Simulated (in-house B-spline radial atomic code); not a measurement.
# Two electrons outside the [Kr] 4d10 4f14 core: Bk35+

Computed with a B-spline radial code for spherical atoms: configuration interaction (CI) of the two valence electrons in the field of the frozen Dirac-Fock core, alone and with many-body perturbation theory for the core (screened one- and two-electron correlation potentials), Breit and QED terms; no-pair Dirac Hamiltonian, finite nucleus. Labels give the configuration (outer n counted up each series) and the leading LS term, or the jj pair where no LS term holds 70 %.

Excitation energies (eV):

```json
{"level": "5s2 1S0", "purity of the LS term": "0.999", "CI alone": "0", "CI + MBPT + Breit + QED": "0"}
{"level": "5s5p 3P°0", "purity of the LS term": "1.0", "CI alone": "?", "CI + MBPT + Breit + QED": "?"}
{"level": "5s5p 3P°1", "purity of the LS term": "0.729", "CI alone": "75.721", "CI + MBPT + Breit + QED": "75.874"}
{"level": "5p2 (1/2,1/2)0", "purity of the LS term": "0.691 (3P)", "CI alone": "?", "CI + MBPT + Breit + QED": "?"}
{"level": "5s5p 3P°2", "purity of the LS term": "1.0", "CI alone": "175.1", "CI + MBPT + Breit + QED": "175.48"}
{"level": "5s5p 1P°1", "purity of the LS term": "0.726", "CI alone": "186.72", "CI + MBPT + Breit + QED": "185.82"}
```

(1) Where does 5s5p 3P°0 lie?

(2) Where does 5p2 (1/2,1/2)0 lie?

(3) What is the first ionisation energy?

Some electric-dipole lines (reduced elements in atomic units, length form; vacuum wavelengths from the computed energies):

```csv
upper,lower,D bare (size),D with core polarisation (size),λ (nm),A (s⁻¹)
5s5p 3P°1,5s2 1S0,0.388,0.356,16.341,2e+10
5s5p 1P°1,5s2 1S0,0.666,0.616,6.6723,8.6e+11
```

Weak lines are less accurate than strong ones.

Answers

(1) 70.096 eV in CI alone and 70.805 eV with all corrections.

(2) 159.1 eV in CI alone and 158.47 eV with all corrections.

(3) 1354 eV to the 5s1/2 state of the next ion (1352.8 eV from CI alone). NIST lists 1360 ± 70 eV (tabulated theory).

Timing: the run behind this took 2.4 min (wall time) on one thread (processor not recorded).
